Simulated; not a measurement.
Results of a calculation; reference values are marked as such.
All-electron atom: Si III in [He] 2s1 2p6 3s2 3d1 (not the ground configuration). Level of theory: non-relativistic Kohn-Sham, MS2 meta-GGA, spin-polarised, spherical densities, point nucleus; open shells are filled with parallel spins first; meta-GGA in the generalised Kohn-Sham scheme (a radial shooting solver on a logarithmic mesh with Libxc functionals).

Local quantities along the radius. ELF = 1/(1 + alpha^2) is the electron localisation function; alpha = (tau - tau_W)/tau_unif compares the Pauli kinetic energy density with that of the uniform gas (summed over spins).

```
   r/bohr * ELF (the largest magnitude, 1, reaches the edge; | marks zero)
 0.004593 |                                                      *
 0.005886 |                                                      *
 0.007543 |                                                      *
 0.009666 |                                                      *
  0.01239 |                                                      *
  0.01587 |                                                      *
  0.02034 |                                                      *
  0.02607 |                                                      *
   0.0334 |                                                      *
   0.0428 |                                                      *
  0.05485 |                                                      *
  0.07029 |                                                     *
  0.09007 |                                                   *
   0.1154 |                                          *
   0.1479 |                      *
   0.1895 |            *
   0.2429 |                 *
   0.3113 |                                *
   0.3989 |                                         *
   0.5111 |                                           *
    0.655 |                                      *
   0.8394 |               *
    1.076 |   *
    1.378 |             *
    1.766 |                                 *
    2.263 |                        *
      2.9 |        *
    3.717 |  *
    4.763 |*
    6.104 *
    7.822 *
```

On this mesh the ELF has minima near r = 0.19, 1.1 bohr, which separate the shells, and maxima near 0.51 (0.81), 1.8 (0.61).

Self-consistent cycle (total energy in hartree, residual of the potential): 1: -281.904508, 3e+00; 2: -282.336462, 1e+00; 3: -282.565170, 2e-01; 4: -282.566082, 6e-02; 5: -282.566241, 1e-02; 6: -282.566245, 5e-03; 7: -282.566245, 2e-03; 8: -282.566245, 8e-04; 9: -282.566246, 3e-04; 10: -282.566246, 2e-04; 11: -282.566246, 3e-05; 12: -282.566246, 1e-05; 13: -282.566246, 7e-06; 14: -282.566246, 9e-07.

Time and hardware: the calculation behind this took 0.09 s on one thread (processor not recorded).
